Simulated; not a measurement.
Starting geometry of a relaxation: InI3, multiplicity 1.

```xyz
4

In    -0.0058     0.0005    -0.0056
I      2.5594    -0.4318    -0.7905
I     -0.9523    -1.2048     2.2492
I     -1.6013     1.6361    -1.4532
```
Charge 0, spin multiplicity 1.

Level of theory: B3LYP (VWN5)/def2-TZVP with def2 ECPs, unrestricted as run.

After 4 energy evaluations the energy has fallen by 2.31 kJ/mol and the intended bonds are there, in a shape that is trigonal planar. The end point (D3h): minimum.

Final geometry:
```xyz
4

In    -0.0001     0.0000    -0.0001
I      2.5225    -0.4286    -0.7773
I     -0.9381    -1.1828     2.2073
I     -1.5843     1.6114    -1.4300
```

No other multiplicity that converged ends lower. At the end point <S²> = 0.00. Spin–orbit coupling is left out, which matters for heavy atoms. Bonds are judged by distance (1.2 times the sum of covalent radii, 1.32 for bridging hydrogen, 1.5 where pieces are held stiffly; atoms across a flat four-ring of two O, N, S or halogen bridges, and doubly bridged s-block atoms, are not joined).
